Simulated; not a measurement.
Results of a calculation; reference values are marked as such.
Br4+, 31 electrons, occupied as [Ar] 3d10 4s2 4p1 (the NIST ground configuration). Code: a radial shooting solver on a logarithmic mesh with Libxc functionals. Model: Dirac Kohn-Sham, PBE, spin-unpolarised, spherical densities, finite nucleus; open shells fill j = l - 1/2 first; Fermi nuclear charge, rms radius 4.1629 fm.

Normalised radial functions P(r) = r R(r) (large component), r in bohr:

```
   r/bohr * 4p1/2, o 4p3/2, + 4d3/2 (the largest magnitude, 0.875, reaches the edge; | marks zero, & curves that meet)
 0.005566                             &
 0.006377                             &
 0.007306                             &
  0.00837                             &
 0.009589                             &*
  0.01099                             +&
  0.01259                             +&
  0.01442                             +&
  0.01652                             +&
  0.01893                             +o*
  0.02169                             + &
  0.02484                             + &
  0.02846                             +  &
  0.03261                             +  &
  0.03706                             +   &
  0.04246                             +   o*
  0.04865                             +    &
  0.05574                             |+    &
  0.06386                             |+     &
  0.07316                             |+     o*
  0.08382                             | +     &
  0.09603                             | +     &
     0.11                             |  +    &
    0.126                             |   +  &
   0.1444                             |   + &
   0.1654                             |   & +
   0.1895                             |&     +
   0.2172                           & |       +
   0.2488                       *o    |        +
    0.285                    *o       |         +
    0.324                  &          |         +
   0.3712                &            |         +
   0.4252                &            |         +
   0.4872                 &           |        +
   0.5582                    o*       |      +
   0.6395                         o*  |   +
   0.7326                             |+o*
   0.8394                          +  |        o*
   0.9616                      +      |              o*
    1.102                  +          |                    o*
    1.262              +              |                        &
    1.446          +                  |                          &
    1.657       +                     |                         &
    1.898      +                      |                      *o
    2.175       +                     |                  *o
    2.491         +                   |             *o
    2.832            +                |         &
    3.244                +            |     &
    3.717                    +        |  &
    4.258                       +     |*o
    4.879                          +  |&
    5.589                           + &
    6.404                            +&
    7.337                             &
```

4p1/2: eigenvalue -52.776 eV, 2 radial nodes at r = 0.198, 0.686 bohr, <r> = 1.68 bohr, 90 % of the charge inside 2.46 bohr. 4p3/2 (empty): eigenvalue -51.957 eV, 2 radial nodes at r = 0.202, 0.699 bohr, <r> = 1.70 bohr, 90 % of the charge inside 2.49 bohr. 4d3/2 (empty): eigenvalue -31.401 eV, 1 radial node at r = 0.761 bohr, <r> = 2.23 bohr, 90 % of the charge inside 3.33 bohr.

Run time: the run behind this needed 0.12 s of wall time on one thread (processor not recorded).
